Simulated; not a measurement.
Reactions of CH$_{6}$GeTe, SMILES `[GeH3][CH2][TeH]`.

Gas-phase electronic energies from the program, PBE0-D4/def2-TZVP geometries. CBS: MP2 limit from def2 TZ/QZ plus the TZ coupled-cluster correction, frozen cores. This one scheme is used for every species. Functionals use def2-TZVPP. Elements past krypton have def2 core potentials. For Ge, Te outer-core shells are correlated without core-valence functions, which leaves a few kJ/mol of doubt a bond. Scalar relativity is left out up to krypton. Each species was taken in one conformer, which may not be the lowest.

```json
{"reaction": "`[GeH3][CH2][TeH]` + `C[SiH3]` → `C[SiH2][TeH]` + `[CH3][GeH3]`", "CCSD/CBS(def2) (kJ/mol)": "-101", "ωB97X-V (kJ/mol)": "-103", "CCSD(T)/CBS(def2) (kJ/mol)": "-99"}
{"reaction": "`[GeH3][CH2][TeH]` + `C1[O][AlH][SiH2]1` → `[TeH]C1[O][AlH][SiH2]1` + `[CH3][GeH3]`", "CCSD/CBS(def2) (kJ/mol)": "-13", "ωB97X-V (kJ/mol)": "-13", "CCSD(T)/CBS(def2) (kJ/mol)": "-16"}
{"reaction": "`[GeH3][CH2][TeH]` + `BNC` → `BNC[TeH]` + `[CH3][GeH3]`", "CCSD/CBS(def2) (kJ/mol)": "-2", "ωB97X-V (kJ/mol)": "-5", "CCSD(T)/CBS(def2) (kJ/mol)": "-3"}
{"reaction": "`[GeH3][CH2][TeH]` + silanol → `[SiH3]OC[TeH]` + GeH₄", "CCSD/CBS(def2) (kJ/mol)": "84", "ωB97X-V (kJ/mol)": "71", "CCSD(T)/CBS(def2) (kJ/mol)": "82"}
{"reaction": "`[GeH3][CH2][TeH]` + `C=NCF` → `F[CH2][GeH3]` + `C=NC[TeH]`", "CCSD/CBS(def2) (kJ/mol)": "50", "ωB97X-V (kJ/mol)": "48", "CCSD(T)/CBS(def2) (kJ/mol)": "48"}
{"reaction": "`[GeH3][CH2][TeH]` → `C[Te][GeH3]`", "CCSD/CBS(def2) (kJ/mol)": "-77", "ωB97X-V (kJ/mol)": "-78", "CCSD(T)/CBS(def2) (kJ/mol)": "-77"}
```

Largest T1 diagnostic: 0.016, for `C1[O][AlH][SiH2]1`.

Wall times of runs on species here (5 to 10 atoms): PBE0-D4/def2-TZVPP single point (15 runs), 0.7 to 4.9 s each; wB97X-V/def2-TZVPP single point (15 runs), 1.9 to 13 s each; PBE0-D4/def2-TZVP relaxation (15 runs), 2.5 s to 3.1 min each; CCSD(T)/def2-TZVPP single point (15 runs), 2.8 s to 5 min each; PBE0-D4/def2-TZVP vibrational analysis (10 runs), 17 s to 2.1 min each. They ran on 2 to 4 threads of various Arm Neoverse and Intel Xeon processors (where recorded). Some hosts were shared, and the program was a development build.
